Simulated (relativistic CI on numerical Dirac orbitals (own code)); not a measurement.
**One change at a time: Og89+**

Base calculation: Dirac-Coulomb-Breit CI, orbitals from a KLI potential per configuration, QED by a radiative potential, unscaled Slater integrals.

Configurations in the expansion (outside the closed core [Ar]): 3d10 4s, 3d10 4p, 3d10 4d, 3d10 4f, 3d10 5s, 3d10 5p, 3d9 4s2, 3d10 5d, 3d8 4s 4p2, 3d9 4p2, 3d10 5f, 3d10 5g, 3d9 4s 4p, 3d9 4p 4d, 3d8 4s 4d2, 3d10 6s, 3d9 4p 4f, 3d10 6p, 3d8 4s 4f2, 3d10 6d, 3d9 4d2, 3d9 4s 4d, 3d10 6f, 3d9 4d 4f, 3d9 4s 4f, 3d10 7s, 3d9 4f2, 3d8 4s2 4p, 3d10 8s, 3d8 4s2 4d, 3d9 4s 5s, 3d8 4s2 4f, 3d9 4s 5p, 3d8 4s 4p 4d, 3d9 4s 5d, 3d8 4s 4p 4f. Levels of other configurations are missing.

Variants: (1) QED terms removed; (2) non-relativistic limit. Shifts of the energy above 3d10 4s 2S_1/2, in eV, for the lowest level and the first level of each name with at least 55 % of one term (blank where a level changes its place among those of its configuration and J or its character, or is not in the variant):

| Level | Base | Δ(1) | Δ(2) |
| --- | --- | --- | --- |
| 3d10 4s 2S_1/2 | 0.00 | 0.00 | 0.00 |
| 3d10 4p 2P°_1/2 | 220.34 | +6.96 | -55.06 |
| 3d10 4p 2P°_3/2 | 1571.16 | +7.34 | -1405.89 |
| 3d10 4d 2D_3/2 | 1880.31 | +10.07 | -1441.30 |
| 3d10 4d 2D_5/2 | 2107.97 | +9.71 | -1668.96 |
| 3d10 4f 2F°_5/2 | 2416.09 | +10.34 | -1666.83 |
| 3d10 4f 2F°_7/2 | 2490.39 | +10.11 | -1741.14 |
| 3d10 5s 2S_1/2 | 3858.84 | +5.31 | -891.41 |
| 3d10 5p 2P°_1/2 | 3965.50 | +8.56 | -914.72 |
| 3d9 4s2 2D_5/2 | 4209.69 | -9.85 | +1793.07 |
| 3d10 5p 2P°_3/2 | 4609.08 | +8.66 | -1558.30 |
| 3d10 5d 2D_3/2 | 4759.66 | +9.99 | -1574.26 |
| 3d9 4s2 2D_3/2 | 4812.85 | -10.87 | +1189.91 |
| 3d10 5d 2D_5/2 | 4872.78 | +9.82 | -1687.38 |
| 3d9 4s 4p 4F°_3/2 | 5003.86 | -3.96 | +1137.36 |
| 3d10 5f 2F°_5/2 | 5011.77 | +10.32 | -1685.09 |
| 3d10 5f 2F°_7/2 | 5052.47 | +10.03 | -1725.79 |
| 3d10 5g 2G_7/2 | 5129.25 | +10.05 | -1712.98 |
| 3d10 5g 2G_9/2 | 5148.64 | +9.99 | -1732.37 |
| 3d9 4s 4p 4F°_9/2 | 5756.94 | -2.56 | +384.29 |
| 3d9 4s 4p 4D°_7/2 | 5767.21 | -2.56 |  |
| 3d9 4s 4p 2P°_1/2 | 5768.86 | -2.56 | +381.53 |

At this charge energies of transitions that change n are usually good to better than 1 %, and those within a shell (Δn = 0) to a few per cent.

Ionisation energy from the two ground configurations alone: base 9583.47 eV; QED terms removed 9593.63 eV.

LS names give the leading component of a level, which can be under half, so a name can repeat, a term be missing and a line seem to break the LS rules.

Run times: 3 timed runs behind this took 2.8 to 5.4 s of wall time each, on one thread (processor not recorded).
